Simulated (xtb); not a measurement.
Here is a job for xtb.
```
$ xtb mol.xyz --gfn 2 --uhf 1 --etemp 3000 --json

# file mol.xyz
18

C     -1.65634730     1.87644218    -0.36374093
C     -0.95294037     0.59143025    -0.45007657
C     -1.88348433    -0.59191470    -0.19904834
C      0.21475076     0.58077831     0.60352342
C      1.13290251    -0.58691461     0.34703274
C      2.26085605    -0.29995557    -0.61177397
O      0.96462992    -1.67010032     0.85157167
H     -2.48157420     1.99773403     0.31076320
H     -1.25949758     2.75053785    -0.84352557
H     -0.48813316     0.49254899    -1.43902477
H     -2.62839017    -0.65616209    -0.98871208
H     -2.39751921    -0.47206496     0.75176355
H     -1.32384492    -1.52292057    -0.17051116
H     -0.22966139     0.49164889     1.59477409
H      0.76497174     1.51843168     0.52816450
H      1.89641650     0.24134051    -1.48135408
H      2.73905432    -1.22539475    -0.92137717
H      2.99671484     0.32590792    -0.10903183
```

**Question.** What partial charges in atom order does GFN2-xTB run with xtb give?

**Answer.** C1 -0.11, C2 0.01, C3 -0.11, C4 -0.09, C5 0.24, C6 -0.14, O7 -0.36, H8 0.04, H9 0.03, H10 0.04, H11 0.04, H12 0.05, H13 0.05, H14 0.06, H15 0.05, H16 0.06, H17 0.07, H18 0.07

**Question.** Predict the total energy (a free energy at this electronic temperature) from GFN2-xTB.

**Answer.** -44.858474 Ry

**Question.** What is the computed dipole moment (GFN2-xTB)?

**Answer.** 3.02 D
